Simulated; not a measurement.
Correlation energies from several functionals, in hartree. Species: Hg [Hg]; Sg6+ [Rn] 5f14; H 1s1; Cu28+ 1s1. Calculated with a radial shooting solver on a logarithmic mesh with Libxc functionals: non-relativistic Kohn-Sham, exchange-only B88, spin-polarised, spherical densities, point nucleus. Every spin shell is full or empty, so the densities are truly spherical. Functionals are evaluated on that one density, not self-consistently.

functional       Hg     Sg6+           H       Cu28+
PW92        -8.3194  -11.163   -0.021969   -0.065048
PZ          -8.3263  -11.179   -0.022110   -0.065843
Wigner      -4.3251  -5.4804           0           0
Chachiyo    -8.2278  -11.057   -0.021996   -0.064775
PBE         -4.8996  -6.7123  -0.0056752  -0.0060481
PW91        -5.2546  -7.1855  -0.0062942   -0.010873
TPSS        -4.8981  -6.7092           0           0
revTPSS     -4.9411  -6.7509           0           0
SCAN        -4.9425  -6.7639           0           0
r2SCAN      -4.9582  -6.7607           0           0
B95         -6.0709  -8.4605           0           0
Tao-Mo      -4.7901  -6.5972           0           0

Run times: 4 timed runs behind this took 0.08 to 0.45 s of wall time each, on one thread (processor not recorded).
